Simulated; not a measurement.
Question: All-electron atom: a nucleus of charge 95.6 with 93 electrons in [Rn] 5f7. Calculated with a radial shooting solver on a logarithmic mesh with Libxc functionals: Dirac Kohn-Sham, BLYP, spin-unpolarised, spherical densities, finite nucleus; open shells fill j = l - 1/2 first; Fermi nuclear charge, rms radius 5.9048 fm. Some entries of the table are withheld. Estimate them.

| orbital | occ. | eigenvalue (hartree) | <r> (bohr) | r(max) (bohr) |
|---|---|---|---|---|
| 1s1/2 | 2 | -4669.556 | 0.01289 | 0.007572 |
| 2s1/2 | 2 | -885.6922 | 0.05326 | 0.04577 |
| 2p1/2 | 2 | -856.3666 | (1) | 0.03227 |
| 2p3/2 | 4 | -685.8248 | (2) | 0.04168 |
| 3s1/2 | 2 | -226.8775 | 0.1389 | 0.1294 |
| 3p1/2 | 2 | -213.2501 | 0.1301 | 0.1194 |
| 3p3/2 | 4 | -173.5618 | 0.1493 | 0.1380 |
| 3d3/2 | 4 | -151.8347 | 0.1285 | 0.1058 |
| 3d5/2 | 6 | -143.9589 | 0.1341 | 0.1107 |
| 4s1/2 | 2 | -59.62921 | 0.3008 | 0.2874 |
| 4p1/2 | 2 | -53.36349 | 0.2983 | (3) |
| 4p3/2 | 4 | -42.81554 | 0.3357 | (4) |
| 4d3/2 | 4 | -32.81387 | 0.3309 | 0.3056 |
| 4d5/2 | 6 | -30.89910 | 0.3419 | 0.3157 |
| 4f5/2 | 6 | -17.72972 | 0.3275 | 0.2660 |
| 4f7/2 | 8 | -17.21446 | 0.3329 | 0.2704 |
| 5s1/2 | 2 | -14.02959 | 0.6193 | (5) |
| 5p1/2 | 2 | -11.51547 | 0.6408 | 0.6054 |
| 5p3/2 | 4 | -8.90044 | 0.7207 | 0.6780 |
| 5d3/2 | 4 | -5.20222 | (6) | 0.7253 |
| 5d5/2 | 6 | -4.81258 | (7) | 0.7487 |
| 6s1/2 | 2 | -2.67038 | 1.364 | 1.249 |
| 6p1/2 | 2 | (8) | 1.517 | 1.357 |
| 6p3/2 | 4 | (9) | 1.759 | 1.558 |
| 5f5/2 | 6 | -0.90293 | 1.238 | 0.9269 |
| 5f7/2 | 1 | -0.85486 | 1.276 | 0.9459 |

Answer: 
(1) 2p1/2 <r> (bohr): 0.04285
(2) 2p3/2 <r> (bohr): 0.05359
(3) 4p1/2 r(max) (bohr): 0.2828
(4) 4p3/2 r(max) (bohr): 0.3185
(5) 5s1/2 r(max) (bohr): 0.5911
(6) 5d3/2 <r> (bohr): 0.7979
(7) 5d5/2 <r> (bohr): 0.8258
(8) 6p1/2 eigenvalue (hartree): -1.93076
(9) 6p3/2 eigenvalue (hartree): -1.50867

The calculation behind this took 0.14 s on one thread (processor not recorded).
